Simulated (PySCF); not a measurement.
Species: `CS(=O)(=O)c1cccnc1`. The columns A, B, C and D hold Mulliken, IAO, Hirshfeld and ESP-fitted charges (e) of one PBE0/pcSseg-1 density (PySCF), in a shuffled order. Coordinates in Å (GFN2-xTB); the density's dipole moment is (1.44, -1.45, -4.13) D.

| atom | x | y | z | A | B | C | D |
| --- | --- | --- | --- | --- | --- | --- | --- |
| C1 | -2.444 | -0.613 | -0.474 | -0.631 | -0.122 | -0.350 | -0.632 |
| S2 | -1.611 | 0.539 | 0.659 | +1.073 | +0.519 | +1.051 | +2.011 |
| O3 | -1.902 | 1.882 | 0.240 | -0.521 | -0.314 | -0.530 | -0.895 |
| O4 | -1.923 | 0.157 | 2.007 | -0.520 | -0.314 | -0.522 | -0.890 |
| C5 | 0.126 | 0.209 | 0.348 | -0.544 | -0.037 | -0.615 | -0.279 |
| C6 | 0.818 | 0.983 | -0.565 | +0.363 | -0.023 | +0.128 | -0.111 |
| C7 | 2.151 | 0.680 | -0.798 | -0.644 | -0.041 | -0.164 | -0.176 |
| C8 | 2.710 | -0.383 | -0.101 | +0.562 | +0.033 | +0.169 | +0.004 |
| N9 | 2.044 | -1.116 | 0.776 | -0.723 | -0.151 | -0.410 | -0.266 |
| C10 | 0.776 | -0.824 | 1.001 | +0.589 | +0.025 | +0.309 | +0.003 |
| H11 | -3.511 | -0.467 | -0.369 | +0.236 | +0.070 | +0.174 | +0.186 |
| H12 | -2.127 | -0.382 | -1.482 | +0.191 | +0.058 | +0.153 | +0.175 |
| H13 | -2.166 | -1.619 | -0.190 | +0.191 | +0.059 | +0.155 | +0.176 |
| H14 | 0.312 | 1.801 | -1.055 | +0.080 | +0.060 | +0.110 | +0.182 |
| H15 | 2.740 | 1.253 | -1.497 | +0.233 | +0.063 | +0.110 | +0.169 |
| H16 | 3.745 | -0.663 | -0.244 | +0.035 | +0.059 | +0.116 | +0.165 |
| H17 | 0.254 | -1.424 | 1.733 | +0.029 | +0.056 | +0.117 | +0.175 |

Which column most likely holds the ESP-fitted charges?

A. Σ q r misses the density's dipole by 0.05 D (A), 1.38 D (C), 1.41 D (B), 1.82 D (D). Charges fitted to the outside potential are the only set here that is tied to the molecule's multipoles.

And the Hirshfeld charges?

B. The mean sizes are 0.118 e (B), 0.305 e (C), 0.382 e (D), 0.422 e (A), and Hirshfeld charges are commonly the smallest of these schemes.

As computed, A = ESP-fitted, B = Hirshfeld, C = Mulliken, D = IAO. Hydrogens on carbon: ESP-fitted +0.03 to +0.24, Hirshfeld +0.06 to +0.07, Mulliken +0.11 to +0.17, IAO +0.17 to +0.19 e.

The IAO scheme counts the electrons in orthogonalised intrinsic atomic orbitals, a minimal basis polarised so that it spans the occupied orbitals exactly. The Hirshfeld scheme divides the density at each point in proportion to the densities of the neutral, spherically averaged free atoms.

Geometry: GFN2-xTB, one conformer, isolated molecule.

Conformer computed: `[CH3:1][S:2](=[O:3])(=[O:4])[c:5]1[cH:6][cH:7][cH:8][n:9][cH:10]1`: C1–S2–C5–C6 94°.

Run time: the PBE0/pcSseg-1 NMR shielding run behind this (17 atoms in its input) took 36 s of wall time on one thread (processor not recorded).
